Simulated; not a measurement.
All-electron atom: the lawrencium ion Lr95+ in [He] 2s2 2p4.

All-electron calculation, Dirac Kohn-Sham, PBE, spin-unpolarised, spherical densities, point nucleus; open shells are shared between the two j in proportion to 2j + 1. Program: a radial shooting solver on a logarithmic mesh with Libxc functionals.

Energy parts (hartree):
part                       energy
total                 -21312.1277
kinetic                31331.1451
electron-nucleus      -53350.0194
Hartree                  893.7656
exchange-correlation    -187.0191

Orbitals (lengths in bohr, moments of r in powers of bohr; <r^-3> diverges for s and p1/2):
| orbital | occ. | eigenvalue (hartree) | <1/r> | <r^-3> | <r^2> |
|---|---|---|---|---|---|
| 1s1/2 | 2 | -6103.571 | 155.0 | - | 0.0001848 |
| 2s1/2 | 2 | -1512.193 | 41.15 | - | 0.002575 |
| 2p1/2 | 1.33333 | -1486.540 | 40.83 | - | 0.001709 |
| 2p3/2 | 2.66667 | -1221.567 | 26.67 | 57070 | 0.002769 |

The highest occupied level is 2p3/2 at -33241 eV. For comparison, the ionisation energy in NIST's Atomic Spectra Database is 33400 eV (theoretical). In exact Kohn-Sham theory the highest level is minus the ionisation energy, but local and semilocal functionals leave it too shallow, through self-interaction and a potential that decays too fast; potentials with the right tail come closer. The density falls to 0.001 e/bohr^3 at r = 0.22 bohr. Summed over all electrons, <r^2> = 0.01518 bohr^2, which gives a Langevin (diamagnetic) susceptibility term of -0.012 x 10^-6 cm^3/mol.

Beside tabulated values, note that spin-unpolarised runs miss the spin-polarisation part of the exchange energy of open shells.

Cost: the run behind this took 0.03 s of wall time on one thread (processor not recorded).
